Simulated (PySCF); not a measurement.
Gas-phase reaction: 3 CF3Br + 3 Cl ⇌ 3 BrCl + CF + 2 CF4

Energies from PySCF, thermal terms from the rigid-rotor harmonic-oscillator model, ideal gas at 1 bar. † marks an energy on the PBE0/def2-TZVP geometry and frequencies. CCSD(T) freezes the core. Open shells (unrestricted): Cl (multiplicity 2, electronic degeneracy 6), CF (multiplicity 2, electronic degeneracy 4); the rest are closed-shell singlets. Spin-orbit splitting is ignored; it lowers the true energy and changes the entropy of Cl, CF. Br: all electrons, no relativistic terms. CCSD(T) isn't extrapolated to the basis-set limit; its ΔH°(298 K) is 87.5 kJ in def2-SVP and 40.3 kJ in def2-TZVPP. The harmonic model lacks anharmonicity and excited electronic states, which grow with temperature; levels with a mode under 35 cm⁻¹ are left out.

```
level                ΔE electronic, kJ  ΔH°(298 K), kJ  ΔS°(298 K), J/K  ΔG°(1200 K), kJ
-------------------  -----------------  --------------  ---------------  ---------------
CCSD(T)/def2-TZVPP†                 48              40               58              -15
HF/def2-TZVP†                      122             114               58               58
PBE0/def2-SVP†                      74              66               58               11
LDA/def2-TZVP†                      -2              -9               58              -65
ωB97M-V/def2-TZVP†                  18              10               58              -45
```
ΔH° is lowest at LDA/def2-TZVP† and highest at HF/def2-TZVP†. No reference value is set beside these.
